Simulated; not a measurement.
Computed with an electronic-structure code on PBE0-D4/def2-TZVP structures; ΔE is electronic, products minus reactants. CCSD(T)/CBS adds triple-zeta CCSD(T) − MP2 to the extrapolated MP2 energy (def2 sets, frozen cores). This one scheme is used for every species. DFT in def2-TZVPP. B3LYP here is the variant with VWN-RPA as its local correlation; programs differ in this. One conformer a species, not always the lowest. Close contacts that the SMILES don't draw, and that count in the energies: S···B 2.17 Å in `CBC(F)S`.

Consider the substitution at a C–B bond: `CBC(F)S` + NH₃ → `NC(F)S` + `BC`.

`CBC(F)S`:

Z-matrix (Å, degrees):
```
C
B 1 1.571
H 1 1.097 2 107.6
H 1 1.092 2 112.5 3 117.1
H 1 1.092 2 114.2 3 -118.3
C 2 1.551 1 121.4 3 97.6
S 2 2.174 1 111.1 3 161.9
H 2 1.198 1 122.3 3 -71.7
F 6 1.358 2 120.9 1 -9.3
H 6 1.088 2 123.3 1 -158.9
H 7 1.342 2 99.7 1 156.6
```

NH₃:

Cartesian coordinates in Å:
```
N 0.057 -0.229 0.154
H -0.893 0.093 0.295
H 0.670 0.542 0.388
H 0.166 -0.406 -0.837
```

`NC(F)S`:

```xyz
8

N     0.431    1.127   -0.342
C    -0.022   -0.204   -0.315
F    -1.158   -0.333   -1.081
S    -0.411   -0.748    1.385
H    -0.043    1.735    0.311
H     1.432    1.211   -0.260
H     0.734   -0.860   -0.748
H    -0.963   -1.927    1.051
```

`BC`:

Z-matrix (Å, degrees):
```
C
B 1 1.548
H 1 1.091 2 115.2
H 1 1.105 2 103.3 3 -114.8
H 1 1.091 2 115.2 3 130.4
H 2 1.199 1 120.9 3 -157.0
H 2 1.199 1 120.9 3 26.7
```

| level | ΔE (kJ/mol) |
| --- | --- |
| r2SCAN-D4 | 68.6 |
| PBE0-D4 | 68.5 |
| B3LYP | 52.2 |
| CCSD(T)/def2-TZVPP | 64.0 |
| HF/def2-QZVPP | 20.8 |
| SCS-MP2/def2-QZVPP | 59.9 |
| HF/CBS(def2) | 20.7 |
| CCSD/CBS(def2) | 58.4 |

Task: What does CCSD(T)/CBS give? (An estimate is asked.)

Result: Computed: +65.1 kJ/mol. The listed levels differ from it by 3.5, 3.4, -12.9, -1.1, -44.3, -5.2, -44.4, -6.7 kJ/mol.

Largest T1 diagnostic among the species: 0.012.

The D4 term adds +6.5 kJ/mol with B3LYP and +3.6 kJ/mol with PBE0; it sums over pairs of atoms, weighted by their polarisabilities, and B3LYP, whose exchange is more repulsive, gets the larger term. In def2-TZVPP, CCSD(T) changes the Hartree–Fock value by +43.0 kJ/mol (the triples alone add +6.7 kJ/mol) and MP2 changes it by +48.7 kJ/mol.

CCSD(T)/CBS has its own doubt, a few kJ/mol and more with outer-core shells, so smaller differences from it don't rank the levels.

Wall times of runs on species here (4 to 11 atoms): PBE0-D4/def2-TZVPP single point (4 runs), 0.46 to 2.5 s each on 2 to 4 threads; r2SCAN-D4/def2-TZVPP single point (4 runs), 1.4 to 4.2 s each on 2 to 4 threads; CCSD(T)/def2-QZVPP single point (2 runs), 6.5 to 10 s each on 2 threads, plus one NVIDIA H100 GPU for one of the runs; PBE0-D4/def2-TZVP relaxation (4 runs), 2.4 to 29 s each on 2 to 4 threads; CCSD(T)/def2-TZVPP single point (4 runs), 1.6 s to 2.2 min each on 2 to 4 threads; PBE0-D4/def2-TZVP vibrational analysis (3 runs), 7.5 to 85 s each on 2 threads. They ran on AMD EPYC 7R13 or Arm Neoverse V2 (where recorded). Some hosts and some GPUs were shared, so the times are rough. The program was a development build.
